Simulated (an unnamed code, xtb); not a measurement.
PBE-D3(BJ) against CCSD(T) for CH3B, multiplicity 1. Each level is taken at its own relaxed geometries (xtb for GFN1-xTB, GFN2-xTB; the unnamed code for the rest; where no basis is named, def2-TZVP; correlated levels with the program's default frozen cores; DFT functionals carry a dispersion term only where D3 is named).

The structure compared is the lowest at CCSD(T) among those that both levels reach and that pass the checks made (modes over 15 cm⁻¹, clear bonding, no singlet with degenerate open orbitals and, where defined, T1 under 0.022 for singlets or 0.03 for open shells and <S²> within 0.1 of the pure value). Its geometry at CCSD(T):

```xyz
5

B     -0.6431    -0.5233    -0.0369
C      0.4318     0.3513     0.0248
H     -1.5547    -1.2649    -0.0891
H      0.3023     1.4284     0.1036
H      1.4638     0.0085    -0.0023
```
Charge 0, spin multiplicity 1.

| quantity | GFN1-xTB | GFN2-xTB | HF | PBE-D3(BJ) | MP2/6-31G* | MP2 | CCSD(T) |
|---|---|---|---|---|---|---|---|
| [B]C (C3v) above B=C (C2v) (kcal/mol) | 16.0 | 49.6 | - | ? | - | - | 25.4 |
| mean B–H bond (Å) | 1.159 | 1.147 | 1.168 | ? | 1.176 | 1.173 | 1.176 |
| mean C–B bond (Å) | 1.364 | 1.378 | 1.373 | ? | 1.387 | 1.382 | 1.387 |
| mean C–H bond (Å) | 1.080 | 1.080 | 1.077 | ? | 1.086 | 1.085 | 1.088 |
| highest mode (cm⁻¹) | 3142 | 3074 | 3344 | ? | 3295 | 3254 | 3207 |
| harmonic zero-point energy (kcal/mol) | 20.55 | 20.67 | 22.30 | ? | 21.41 | 21.08 | 20.85 |

Task: Estimate the withheld PBE-D3(BJ) values from the levels shown.

Result: 
- [B]C (C3v) above B=C (C2v) (kcal/mol), PBE-D3(BJ): 30.9
- mean B–H bond (Å), PBE-D3(BJ): 1.181
- mean C–B bond (Å), PBE-D3(BJ): 1.381
- mean C–H bond (Å), PBE-D3(BJ): 1.094
- highest mode (cm⁻¹), PBE-D3(BJ): 3138
- harmonic zero-point energy (kcal/mol), PBE-D3(BJ): 20.40

PBE-D3(BJ) − CCSD(T): [B]C (C3v) above B=C (C2v) (kcal/mol) +5.6; mean B–H bond (Å) +0.005; mean C–B bond (Å) -0.006; mean C–H bond (Å) +0.006; highest mode (cm⁻¹) -68; harmonic zero-point energy (kcal/mol) -0.45.

A dash: that level gave no like point that passes the checks.

Energy differences are electronic, without zero-point terms. The ab initio and DFT runs are restricted. Only some starts were tried; other isomers or loose complexes may lie lower. Modes are matched by rank, not by symmetry. 

CCSD(T) is a level with limits of its own, so these are differences from it and not errors. Differences are taken before rounding.
CCSD(T): The log notes that the restricted HF determinant, a minimum among restricted ones, is lowered by spin polarisation, as is common in HF with low-lying triplets, stretched bonds or diradicals.
Bonds are judged by distance (1.2 times the sum of covalent radii, 1.32 for bridging hydrogen, 1.5 where pieces are held stiffly; atoms across a flat four-ring of two O, N, S or halogen bridges, and doubly bridged s-block atoms, are not joined).
